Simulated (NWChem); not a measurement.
```
              SMILES   formula  geometry optimised at
-  -----------------  --------  ---------------------
A            O=C=NBF    CHBFNO    PBE-D3(BJ)/def2-SVP
B  [F][Al]([SH])[Cl]   AlHSClF          PBE0/def2-SVP
C       O([SiH2]Cl)C  CH5ClOSi          PBE0/def2-SVP
D       [SiH](C)(C)F   C2H7FSi          PBE0/def2-SVP
```

Q: Rank by dipole moment, lowest first, as NWChem gives it at MN15/def2-SVP. Flexible species stand in one conformer each, which need not be the lowest.

A: A (0.82 D), B (1.09 D), C (1.53 D), D (1.89 D)
